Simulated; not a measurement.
Molecule: C3H9GeI (charge 0, singlet). 
Structure (B3LYP-D3(BJ)/def2-TZVP minimum search):
```xyz
14

C      1.7225    -1.1719    -1.3632
Ge     0.1412    -0.0534    -1.0611
C     -1.4842    -0.8576    -1.8056
C      0.4077     1.7851    -1.6869
I     -0.1974     0.0747     1.4836
H      1.9096    -1.2577    -2.4353
H      2.5934    -0.7265    -0.8849
H      1.5627    -2.1664    -0.9496
H     -2.3501    -0.2420    -1.5669
H     -1.3897    -0.9343    -2.8904
H     -1.6338    -1.8531    -1.3906
H      1.2828     2.2210    -1.2076
H     -0.4642     2.3922    -1.4486
H      0.5568     1.7848    -2.7683
```

Basis-set convergence of Hartree-Fock and CCSD(T) correlation energies (hartree) with the program. Correlated levels leave the core frozen unless marked. Spin-orbit coupling is left out. The frozen core is the preceding noble-gas configuration, with the filled d and f shells of earlier blocks. Past Kr the def2 sets carry scalar-relativistic core potentials.

| basis | functions | E(HF) | E(corr, CCSD(T)) |
|---|---|---|---|
| def2-SVPD | 205 | -2490.59298 | -0.75404 |
| def2-TZVPPD | 377 | -2490.99416 | -0.89344 |
| def2-QZVPPD | 672 | -2491.04139 | -0.94656 |

Extrapolating the two largest sets (X = 3 and 4) as X^-3: E(corr) = (64·(-0.94656) - 27·(-0.89344))/37 = -0.9853 Eh, an estimate of the basis-set limit. The largest set recovers 96.1 % of it, the smallest 76.5 %.
